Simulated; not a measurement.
Species: S. Configuration: [Ne] 3s2 3p4.

Method: Dirac Kohn-Sham, PBE, spin-unpolarised, spherical densities, point nucleus; open shells fill j = l - 1/2 first; computed with a radial shooting solver on a logarithmic mesh with Libxc functionals.

Energy parts (hartree):
total: -399.04893
kinetic: 400.81520
electron-nucleus: -951.71380
Hartree: 177.32156
exchange-correlation: -25.47189

Orbitals (lengths in bohr, moments of r in powers of bohr; r(90%) holds 90 % of the orbital's charge):
orbital,occ.,eigenvalue (hartree),<r>,<r^4>,r(90%),small-component weight
1s1/2,2,-88.40700,0.09687,0.0004124,0.173,3.23e-03
2s1/2,2,-7.77834,0.4789,0.1355,0.751,4.92e-04
2p1/2,2,-5.78057,0.4410,0.1282,0.735,4.71e-04
2p3/2,4,-5.73417,0.4433,0.1305,0.738,4.67e-04
3s1/2,2,-0.63369,1.695,19.13,2.58,7.24e-05
3p1/2,2,-0.25924,2.066,52.20,3.28,5.12e-05
3p3/2,2,-0.25617,2.076,53.27,3.30,5.07e-05

The highest occupied level is 3p3/2 at -6.971 eV. Summed over all electrons, <r^2> = 29.42 bohr^2, which gives a Langevin (diamagnetic) susceptibility term of -23.3 x 10^-6 cm^3/mol. The density falls to 0.001 e/bohr^3 at r = 4.08 bohr. For comparison, the ionisation energy in NIST's Atomic Spectra Database is 10.360 eV (measured). In exact Kohn-Sham theory the highest level is minus the ionisation energy, but local and semilocal functionals leave it too shallow, through self-interaction and a potential that decays too fast; potentials with the right tail come closer.

Beside tabulated values, note that spin-unpolarised runs miss the spin-polarisation part of the exchange energy of open shells.

Cost: the calculation behind this took 0.05 s (wall time) on one thread (processor not recorded).
